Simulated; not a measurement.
Consider the redistribution: `N=[CH][GaH][OH]` + `S=C[SiH2][SeH]` → `[OH][GaH][CH]=S` + `N=C[SiH2][SeH]`.

Computed with an electronic-structure code on PBE0-D4/def2-TZVP structures; ΔE is electronic, products minus reactants. CBS: MP2 limit from def2 TZ/QZ plus the TZ coupled-cluster correction, frozen cores. Functionals use def2-TZVPP. B3LYP here is the variant with VWN-RPA as its local correlation; programs differ in this. For Ga, Se outer-core shells are correlated without core-valence functions, which leaves a few kJ/mol of doubt a bond. Scalar relativity is left out up to krypton. Each species was taken in one conformer, which may not be the lowest.

`N=[CH][GaH][OH]`:

Cartesian coordinates in Å:
```
N 0.568 1.090 -1.382
C 1.031 0.190 -0.615
Ga 0.008 -0.750 0.816
O -1.714 -0.292 0.967
H -0.416 1.290 -1.186
H 2.085 -0.064 -0.781
H 0.479 -1.828 1.834
H -2.041 0.364 0.348
```

`S=C[SiH2][SeH]`:

Z-matrix (Å, degrees):
```
Si
C 1 1.877
Se 1 2.283 2 110.1
H 1 1.478 2 109.2 3 117.0
H 1 1.486 2 109.2 3 -120.1
S 2 1.611 1 122.8 3 -117.2
H 2 1.095 1 118.1 3 61.7
H 3 1.469 1 92.8 2 -78.4
```

`[OH][GaH][CH]=S`:

Z-matrix (Å, degrees):
```
Ga
C 1 1.972
O 1 1.788 2 113.0
H 1 1.558 2 125.4 3 179.9
S 2 1.612 1 120.8 3 -178.7
H 2 1.093 1 120.3 3 1.1
H 3 0.959 1 115.0 2 179.8
```

`N=C[SiH2][SeH]`:

Cartesian coordinates in Å:
```
N -0.402 1.749 -0.652
C -0.077 0.543 -0.877
Si 0.770 -0.438 0.491
Se -0.572 -2.164 1.138
H -0.875 2.170 -1.456
H -0.299 0.035 -1.829
H 1.096 0.476 1.609
H 1.983 -1.115 -0.035
H -1.626 -1.256 1.611
```

```csv
level,ΔE (kJ/mol),difference from CCSD(T)/CBS
r2SCAN-D4,-6.3,3.1
PBE0-D4,-7.8,1.6
ωB97X-V,-10.0,-0.6
ωB97M-V,-9.2,0.2
r2SCAN,-6.5,2.9
PBE0,-8.6,0.8
B3LYP,-8.5,0.9
SCS-MP2/def2-QZVPP,-9.6,-0.2
HF/CBS(def2),-16.0,-6.6
CCSD/CBS(def2),-10.6,-1.2
CCSD(T)/CBS,-9.4,0
```

Largest T1 diagnostic among the species: 0.016.

In def2-TZVPP, CCSD(T) changes the Hartree–Fock value by +6.7 kJ/mol (the triples alone add +1.3 kJ/mol) and MP2 changes it by +7.4 kJ/mol.

CCSD(T)/CBS has its own doubt, a few kJ/mol and more with outer-core shells, so smaller differences from it don't rank the levels.

Wall times of runs on species here (7 to 9 atoms): PBE0-D4/def2-TZVPP single point (4 runs), 2.6 to 3.7 s each on 2 to 4 threads; wB97X-V/def2-TZVPP single point (4 runs), 7.5 to 9 s each on 2 to 4 threads; B97M-V/def2-TZVPP single point (2 runs), 8 to 12 s each on 2 threads; MP2/def2-QZVPP single point (4 runs), 21 to 27 s each on 2 to 4 threads; PBE0-D4/def2-TZVP relaxation (4 runs), 32 s to 2.6 min each on 2 to 4 threads; PBE0-D4/def2-TZVP vibrational analysis (2 runs), 87 s to 2.2 min each on 2 threads. They ran on Arm Neoverse V1 or Intel Xeon Platinum 8488C. The hosts were shared with other jobs. The program was a development build.
